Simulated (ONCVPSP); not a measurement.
## Logarithmic derivatives: Sm, ONCV

```
Element                 : Sm (Z = 62)
Generator               : ONCVPSP 4.0.1
Type                    : optimised norm-conserving Vanderbilt (ONCV)
Functional              : LDA (Perdew-Wang 92)
Relativity              : scalar-relativistic
Frozen core             : [Kr] 4d10 5s2
Valence charge          : 14
Reference configuration : 4f6 5p6 6s2
Partial waves           : 6s: rc 3.90 bohr, ncon 4, nbas 7, qcut 1.5 1/bohr, 2 projectors, debl 1.2 Ha; 5p: rc 1.95 bohr, ncon 4, nbas 7, qcut 8.2 1/bohr, 3 projectors, debl 3 Ha; d scattering state at 0.08 Ha: rc 3.00 bohr, ncon 4, nbas 9, qcut 3.6 1/bohr, 3 projectors, debl 2.9 Ha; 4f: rc 0.85 bohr, ncon 5, nbas 9, qcut 23.4 1/bohr, 3 projectors, debl 4 Ha
Local potential         : polynomial inside 0.70 bohr (lpopt 3, dvloc0 4 Ha)
Core correction         : Teter function, fcfact 2, rcfact 1.6
```

In the d channel the program set the typed energies aside and used -0.067, 2.833, 5.733 Ha.

The phase is arctan(r·R′/R) of the radial function R(r), unwrapped; energies in Ha, scanned from -2 to 5 Ha. A pole is an energy at which the radial function vanishes at the test radius. The pseudo phase is shifted by a multiple of π to meet the all-electron one at the reference energy, and phase errors are pseudo minus all-electron; the curves can meet again beyond the range given. Levels narrower than the energy grid can be missing from the lists of poles. n/a: not evaluated, since a narrow level or a reset projector energy made the automatic matching unsafe.

| channel | radius (bohr) | reference energy (Ha) | poles, all-electron | poles, pseudo | unbroken range about the reference energy with phases within 0.05 rad | phase error 1 Ha above the reference energy (rad) |
| --- | --- | --- | --- | --- | --- | --- |
| s | 3.97 | -0.14 | 0.30, 2.25 | 0.30, 1.98, 3.07 | n/a | n/a |
| p | 1.98 | -0.86 | 0.12 | 0.12 | the whole range | -0.000 |
| d | 3.05 | -0.07 | 0.31, 2.83 | 0.31, 2.83 | below 1.1 | +0.023 |
| f | 0.86 | -0.10 | 3.94 | 3.94 | the whole range | -0.000 |

Note: ghosts flagged at negative energy: s at -469.4 eV, s at -58.7 eV; GHOST(+) flagged for p at 36.9 eV. A true bound ghost makes a file unfit for plane-wave use.

Phases in the s channel:

```json
{"E (Ha)": "-1.98", "all-electron": "1.413", "pseudo": "-1.727"}
{"E (Ha)": "-1.80", "all-electron": "1.401", "pseudo": "-1.738"}
{"E (Ha)": "-1.62", "all-electron": "1.369", "pseudo": "-1.751"}
{"E (Ha)": "-1.44", "all-electron": "-1.763", "pseudo": "-1.767"}
{"E (Ha)": "-1.26", "all-electron": "-1.786", "pseudo": "-1.788"}
{"E (Ha)": "-1.08", "all-electron": "-1.815", "pseudo": "-1.816"}
{"E (Ha)": "-0.90", "all-electron": "-1.857", "pseudo": "-1.859"}
{"E (Ha)": "-0.72", "all-electron": "-1.928", "pseudo": "-1.929"}
{"E (Ha)": "-0.54", "all-electron": "-2.072", "pseudo": "-2.074"}
{"E (Ha)": "-0.36", "all-electron": "-2.514", "pseudo": "-2.516"}
{"E (Ha)": "-0.18", "all-electron": "-3.859", "pseudo": "-3.859"}
{"E (Ha)": "0.00", "all-electron": "-4.456", "pseudo": "-4.456"}
{"E (Ha)": "0.18", "all-electron": "-4.641", "pseudo": "-4.642"}
{"E (Ha)": "0.36", "all-electron": "-4.744", "pseudo": "-4.745"}
{"E (Ha)": "0.54", "all-electron": "-4.833", "pseudo": "-4.835"}
{"E (Ha)": "0.72", "all-electron": "-4.954", "pseudo": "-4.956"}
{"E (Ha)": "0.90", "all-electron": "-5.235", "pseudo": "-5.237"}
{"E (Ha)": "1.08", "all-electron": "-6.464", "pseudo": "-6.464"}
{"E (Ha)": "1.26", "all-electron": "-7.416", "pseudo": "-7.421"}
{"E (Ha)": "1.44", "all-electron": "-7.633", "pseudo": "-7.641"}
{"E (Ha)": "1.62", "all-electron": "-7.723", "pseudo": "-7.735"}
{"E (Ha)": "1.80", "all-electron": "-7.775", "pseudo": "-7.796"}
{"E (Ha)": "1.98", "all-electron": "-7.812", "pseudo": "-7.853"}
{"E (Ha)": "2.16", "all-electron": "-7.841", "pseudo": "-7.955"}
{"E (Ha)": "2.34", "all-electron": "-7.868", "pseudo": "-10.128"}
{"E (Ha)": "2.52", "all-electron": "-7.895", "pseudo": "-10.868"}
{"E (Ha)": "2.70", "all-electron": "-7.926", "pseudo": "-10.937"}
{"E (Ha)": "2.88", "all-electron": "-7.966", "pseudo": "-10.971"}
{"E (Ha)": "3.06", "all-electron": "-8.032", "pseudo": "-10.995"}
{"E (Ha)": "3.24", "all-electron": "-8.178", "pseudo": "-11.015"}
{"E (Ha)": "3.42", "all-electron": "-8.798", "pseudo": "-11.036"}
{"E (Ha)": "3.60", "all-electron": "-10.393", "pseudo": "-11.057"}
{"E (Ha)": "3.78", "all-electron": "-10.734", "pseudo": "-11.084"}
{"E (Ha)": "3.96", "all-electron": "-10.838", "pseudo": "-11.120"}
{"E (Ha)": "4.14", "all-electron": "-10.890", "pseudo": "-11.177"}
{"E (Ha)": "4.32", "all-electron": "-10.922", "pseudo": "-11.291"}
{"E (Ha)": "4.50", "all-electron": "-10.945", "pseudo": "-11.647"}
{"E (Ha)": "4.68", "all-electron": "-10.963", "pseudo": "-13.116"}
{"E (Ha)": "4.86", "all-electron": "-10.978", "pseudo": "-13.768"}
```

The ONCVPSP run behind this took 7.8 s of wall time on one thread (processor not recorded).
